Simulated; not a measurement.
Input file:

```yaml
crystal:
  periodic: [false, false, false]
  atoms:
    - { symbol: B, position_ang: [-0.032885, -0.378912, 0.107693] }
    - { symbol: H, position_ang: [-0.363961, 0.359443, 1.285692] }
    - { symbol: F, position_ang: [1.258616, -0.058438, -0.16873] }
    - { symbol: Cl, position_ang: [-1.304861, 0.089944, -1.098777] }
    - { symbol: "N", position_ang: [-0.22144, -1.790096, 0.732595] }
    - { symbol: H, position_ang: [-0.984787, -2.368054, 0.369133] }
    - { symbol: H, position_ang: [0.643405, -2.321302, 0.878933] }
    - { symbol: H, position_ang: [-0.429585, -0.637685, 1.490762] }
basis:
  gaussian: { orbitals: def2-SVP }
hamiltonian:
  xc: pbe
phonons: {}
```

Launched with:

```bash
$ dft run input.yaml --threads 1 --pin off --max-ram 2048MiB --backend cpu --events-out ev --progress --plain --runs-dir out
```

Hardware: 1 thread of Arm Neoverse V1, on a shared host.

Problem. Roughly how long does this run take, and how much memory?

Solution. 62 s, with a peak of 0.11 GiB, for 0 ionic steps.
